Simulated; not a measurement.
Question: Species: Ra42+. Configuration: [Kr] 4d10. Calculated with a radial shooting solver on a logarithmic mesh with Libxc functionals: scalar-relativistic Kohn-Sham, PBEsol, spin-polarised, spherical densities, finite nucleus; Fermi nuclear charge, rms radius 5.7211 fm. Some entries of the table are withheld. Estimate them.

| orbital | occ. | eigenvalue (hartree) | <r^2> (bohr^2) | <1/r> (bohr^-1) |
|---|---|---|---|---|
| 1s | 2 | -3892.275 | 0.0002965 | 113.4 |
| 2s | 2 | -770.4279 | 0.004456 | 26.71 |
| 2p | 6 | -660.1504 | 0.003899 | 22.82 |
| 3s | 2 | -241.1671 | 0.02820 | 9.942 |
| 3p | 6 | -210.0585 | 0.02962 | (1) |
| 3d | 10 | -181.4832 | 0.02449 | 8.234 |
| 4s | 2 | (2) | 0.1178 | 4.632 |
| 4p | 6 | -91.88009 | 0.1304 | 4.198 |
| 4d | 10 | -80.68473 | 0.1326 | 3.896 |
| 5s | 0 | -56.21525 | (3) | 2.561 |
| 5p | 0 | -51.44938 | 0.4072 | 2.365 |

Answer: 
(1) 3p <1/r> (bohr^-1): 8.840
(2) 4s eigenvalue (hartree): -102.9548
(3) 5s <r^2> (bohr^2): 0.3658

Time and hardware: the calculation behind this took 0.2 s of wall time on one thread (processor not recorded).
